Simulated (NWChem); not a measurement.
```csv
,SMILES,formula,geometry optimised at
A,[Cl][Ba][F],BaClF,PBE0/def2-SVP
B,[F][InH][F],InHF2,PBE0/def2-SVP
C,[F][Sc]([F])[Cl],ScClF2,PBE0/def2-SVP
D,[Cl][GaH2],GaH2Cl,B3LYP/6-31G* (spherical d)
```

Rank by lowest singlet excitation energy, lowest first, as NWChem gives it at LDA (Slater exchange, VWN5)/def2-SVP, TDA; def2 core potentials past Kr.

A (3.56 eV), C (3.93 eV), D (4.33 eV), B (5.50 eV)
